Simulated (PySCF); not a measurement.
PySCF was given this input:
```python
from pyscf import gto, scf, dft

mol = gto.Mole()
mol.atom = '''
    C     1.49761263    0.16353966   -0.58909228
    Se   -0.00641801   -0.21359841    0.38267030
    C    -1.33162899    0.55167442   -0.83254576
    H     2.42913506   -0.14745875   -0.15117942
    H     1.49762313    1.05842432   -1.18733177
    H    -1.15487641    1.62127093   -0.92096503
    H    -1.23025095    0.07022799   -1.80212363
    H    -2.31932019    0.36859686   -0.41936231
'''
mol.basis = '6-31g*'
mol.spin = 1
mol.verbose = 4
mol.build()

mf = dft.UKS(mol)
mf.xc = 'scan'
mf.kernel()
```

Task: Estimate the <S^2> that SCAN/6-31G* run with PySCF returns for this input.

Result: 0.756

Task: What is the computed nuclear repulsion energy (SCAN/6-31G*)?

Result: 178.2176 Eh

Task: Predict the number of basis functions from SCAN/6-31G*.

Result: 70

Task: What total energy does SCAN/6-31G* give?

Result: -2480.5626 Eh

Task: What dipole moment does SCAN/6-31G* give?

Result: 1.41 D

These values belong to the state on which the SCF converged, which isn't shown to be the lowest.
